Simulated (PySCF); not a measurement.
Isomers of C6H12O, one GFN2-xTB conformer each. Single-point energies are computed at PBE0/pcSseg-1 (PySCF, gas phase, no added dispersion term), electronic only.

Question: Rank them by PBE0/pcSseg-1 energy, lowest first (kcal/mol).
A. `[CH3:1][O:2]/[CH:3]=[CH:4]/[CH:5]([CH3:6])[CH3:7]` with C1–O2–C3–C4 0°, C3–C4–C5–C6 -119°
B. `[CH2:1]=[CH:2][CH2:3][O:4][CH2:5][CH2:6][CH3:7]` with C1–C2–C3–O4 137°, C2–C3–O4–C5 179°, C3–O4–C5–C6 177°, O4–C5–C6–C7 -178°
C. `CC(C)(C)[C@H]1CO1` (2-tert-butyloxirane)

Answer: A (0.0), C (1.5), B (6.1).

Neighbours under 2.5 kcal/mol apart (CO/C=C/C(C)C and CC(C)(C)[C@H]1CO1) can change places with a better method, another conformer or zero-point energy. GFN2-xTB itself gives, in the same order: 5.0, 0.0, 16.5. GFN2-xTB puts CC(C)(C)[C@H]1CO1 lowest instead; measured from each level's own lowest isomer, the values differ by up to 10.4 kcal/mol (C=CCOCCC: 16.5 against 6.1).

Question: Which frontier levels, dipoles and rotational constants go with these structures?

Answer: 
```json
{"SMILES": "CO/C=C/C(C)C", "HOMO (eV, PBE0/pcSseg-1)": "-6.37", "LUMO (eV)": "1.18", "dipole (D)": "1.01", "A, B, C (MHz)": "5509, 1188, 1137"}
{"SMILES": "CC(C)(C)[C@H]1CO1", "HOMO (eV, PBE0/pcSseg-1)": "-7.69", "LUMO (eV)": "1.41", "dipole (D)": "1.78", "A, B, C (MHz)": "3887, 2066, 1964"}
{"SMILES": "C=CCOCCC", "HOMO (eV, PBE0/pcSseg-1)": "-7.26", "LUMO (eV)": "0.30", "dipole (D)": "1.19", "A, B, C (MHz)": "13598, 855.8, 838.9"}
```

Time and hardware: 3 timed runs behind this (PBE0/pcSseg-1 NMR shielding; inputs of 19 atoms) took 22 to 35 s of wall time each, on one thread of Intel Xeon Platinum 8488C (where recorded). Some hosts were shared with other jobs, which can slow a run.
